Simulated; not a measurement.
CH3BFNO can be A, `O/C=N/BF`, or B, `OC1(F)BN1`.

Computed with an electronic-structure code on PBE0-D4/def2-TZVP structures; ΔE is electronic, products minus reactants. CCSD(T)/CBS is the MP2 limit (def2-TZVPP, def2-QZVPP) plus CCSD(T) − MP2 in def2-TZVPP, frozen cores. Functionals use def2-TZVPP. Each species was taken in one conformer, which may not be the lowest.

Question: Which is lower in electronic energy at CCSD(T)/CBS, and by how much? (An estimate is asked.)

Answer: The calculation gave: A, by 270.6 kJ/mol.

Question: Give E(B) − E(A) in kJ/mol with CCSD(T)/def2-SVP, PBE0-D4, PBE-D4, LDA (SPW92), r2SCAN-D4, B2PLYP, BLYP-D4. (Best estimate.)

Answer: The calculation gave: CCSD(T)/def2-SVP 276.7, PBE0-D4 259.2, PBE-D4 261.6, LDA (SPW92) 244.0, r2SCAN-D4 271.6, B2PLYP 284.2, BLYP-D4 287.1. None reverses the order clearly.

Question: Does the order hold for the free energy at 298.15 K (harmonic terms from PBE0-D4)? (Estimate.)

Answer: The calculation gave: Yes: G(B) − G(A) = +271.0 kJ/mol, for one conformer each.

Largest T1 diagnostic: 0.015.

From r2SCAN to r2SCAN0 (25 % exact exchange), in def2-TZVPP and without D4, E(B) − E(A) moves by −4.2 kJ/mol. Leaving LDA and LC-ωPBE aside and taking each functional with its dispersion term where it has one, the values spread over 27.9 kJ/mol, from PBE0-D4 to BLYP-D4. LDA lies −18.5 kJ/mol from PBE without D4.

Wall-clock times of runs on species here (8 atoms): BLYP-D4/def2-TZVPP single point (2 runs), 1.6 to 1.9 s each; LC-wPBE/def2-TZVPP single point (2 runs), 2.1 s each; MP2/def2-QZVPP single point (2 runs), 14 to 15 s each; PBE0-D4/def2-TZVP vibrational analysis (2 runs), 85 to 90 s each. They ran on 2 threads of Arm Neoverse V2. The hosts were shared with other jobs. The program was a development build.
